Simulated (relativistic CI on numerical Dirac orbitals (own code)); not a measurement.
Inner-shell lines of Sm³²⁺

These numbers are calculated, not measured: Dirac-Coulomb-Breit CI, orbitals from a KLI potential per configuration, a model potential for QED, valence Slater integrals scaled by 0.9 (own radial code, finite nucleus).

CI space (outside the closed core 1s2 2s2 3s2 3p6 3d10): 2p⁶4s², 2p⁵4s²4d, 2p⁵4s²5s, 2p⁵4s²5d, 2p⁵4s4p5d, 2p⁶4s4p, 2p⁵4s4p5s. Levels of other configurations are missing.

The table holds the strongest lines. The upper levels have an inner-shell vacancy. Auger decay, open to those above the ionisation limit, is not computed, and radiative decays to configurations outside the model are missing too. Absolute energies can be off by a few tenths of a per cent, and at this charge the scaling can make term splittings too narrow, so close lines can change order. LS names give the leading component, which can be well under half, for lower levels too. Brackets number the levels in order of energy.

| λ (Å) | Upper | Lower | A (s⁻¹) | gA (s⁻¹) |
| --- | --- | --- | --- | --- |
| 1.81354 | 2p⁵4s²4d ¹P°1 [13] | 2p⁶4s² ¹S0 [1] | 2.47e+14 | 7.42e+14 |
| 1.70476 | 2p⁵4s4p5d ³D1 [74] | 2p⁶4s4p ³P°1 [3] | 1.06e+14 | 3.18e+14 |
| 1.70475 | 2p⁵4s4p5d ³D1 [63] | 2p⁶4s4p ³P°0 [2] | 8.10e+13 | 2.43e+14 |
| 1.70472 | 2p⁵4s4p5d ³D2 [75] | 2p⁶4s4p ³P°1 [3] | 1.05e+14 | 5.24e+14 |
| 1.70459 | 2p⁵4s4p5d ³P2 [100] | 2p⁶4s4p ³P°2 [4] | 9.35e+13 | 4.67e+14 |
| 1.70449 | 2p⁵4s²5d ¹P°1 [39] | 2p⁶4s² ¹S0 [1] | 1.09e+14 | 3.27e+14 |
| 1.70442 | 2p⁵4s4p5d ³D3 [102] | 2p⁶4s4p ³P°2 [4] | 4.64e+13 | 3.25e+14 |
| 1.70442 | 2p⁵4s4p5d ¹P1 [125] | 2p⁶4s4p ¹P°1 [5] | 8.77e+13 | 2.63e+14 |
| 1.70436 | 2p⁵4s4p5d ³S1 [103] | 2p⁶4s4p ³P°2 [4] | 1.00e+14 | 3.01e+14 |
| 1.70385 | 2p⁵4s4p5d ³D3 [106] | 2p⁶4s4p ³P°2 [4] | 4.28e+13 | 3.00e+14 |
| 1.70369 | 2p⁵4s4p5d ¹D2 [129] | 2p⁶4s4p ¹P°1 [5] | 5.88e+13 | 2.94e+14 |
| 1.66996 | 2p⁵4s²4d ³D°1 [131] | 2p⁶4s² ¹S0 [1] | 1.50e+14 | 4.50e+14 |
| 1.57633 | 2p⁵4s4p5d ³D2 [159] | 2p⁶4s4p ³P°1 [3] | 2.92e+13 | 1.46e+14 |
| 1.57616 | 2p⁵4s4p5d ³D1 [155] | 2p⁶4s4p ³P°0 [2] | 5.39e+13 | 1.62e+14 |
| 1.57592 | 2p⁵4s4p5d ³P2 [175] | 2p⁶4s4p ³P°2 [4] | 5.47e+13 | 2.74e+14 |
| 1.57591 | 2p⁵4s4p5d ³D3 [176] | 2p⁶4s4p ³P°2 [4] | 4.63e+13 | 3.24e+14 |
| 1.57586 | 2p⁵4s²5d ³D°1 [147] | 2p⁶4s² ¹S0 [1] | 6.59e+13 | 1.98e+14 |
| 1.57578 | 2p⁵4s4p5d ³D2 [191] | 2p⁶4s4p ¹P°1 [5] | 5.26e+13 | 2.63e+14 |
| 1.57568 | 2p⁵4s4p5d ⁵P1 [177] | 2p⁶4s4p ³P°2 [4] | 5.79e+13 | 1.74e+14 |
| 1.57528 | 2p⁵4s4p5d ³D2 [167] | 2p⁶4s4p ³P°1 [3] | 3.01e+13 | 1.50e+14 |

The calculation behind this took 0.83 s on one thread (processor not recorded).
